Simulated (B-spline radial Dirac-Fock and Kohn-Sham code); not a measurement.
# X-ray emission lines of Sg

System: atomic seaborgium in the configuration 1s2 2s2 2p6 3s2 3p6 3d10 4s2 4p6 4d10 4f14 5s2 5p6 5d10 5f14 6s2 6p6 6d5 7s1 (not the ground configuration).

Input file task.json (cfg lists n, l and occupation; rrms is the nuclear radius in fm):

```json
{"items": [{
  "Z": 106,
  "q": 0,
  "cfg": [[1, 0, 2], [2, 0, 2], [2, 1, 6], [3, 0, 2], [3, 1, 6], [3, 2, 10], [4, 0, 2], [4, 1, 6], [4, 2, 10], [4, 3, 14], [5, 0, 2], [5, 1, 6], [5, 2, 10], [5, 3, 14], [6, 0, 2], [6, 1, 6], [6, 2, 5], [7, 0, 1]],
  "A": 269,
  "rrms": 5.9666,
  "do": ["binding"]
}]}
```

Command: `python xray_run.py task.json out`

These are calculated numbers from an atomic code on a B-spline grid; the model is ΔSCF Dirac-Fock with Breit, self-energy and vacuum polarisation, finite nucleus, configuration average. A line energy is the difference of two single-hole energies; the list is a selection of electric-dipole transitions between resolved j subshells. The model has no electron correlation.

| line | energy (keV) | wavelength (Å) |
| --- | --- | --- |
| Kβ2' | 163.047 | 0.076042 |
| Kβ2'' | 162.516 | 0.076290 |
| Kβ1 | 158.376 | 0.078285 |
| Kβ3 | 156.484 | 0.079231 |
| Kα1 | 140.819 | 0.088045 |
| Kα2 | 132.950 | 0.093256 |
| Lγ4 | 32.457 | 0.38200 |
| Lγ6 | 31.568 | 0.39275 |
| Lγ3 | 31.130 | 0.39828 |
| Lγ2 | 30.599 | 0.40519 |
| Lγ1 | 30.447 | 0.40721 |
| Lγ5 | 29.341 | 0.42256 |
| Lβ3 | 26.459 | 0.46859 |
| Lβ1 | 26.151 | 0.47412 |
| Lβ4 | 24.567 | 0.50468 |
| Lβ5 | 23.720 | 0.52270 |
| Lβ7 | 23.315 | 0.53178 |
| Lη | 23.058 | 0.53770 |
| Lβ2 | 22.668 | 0.54695 |
| Lβ15 | 22.578 | 0.54914 |
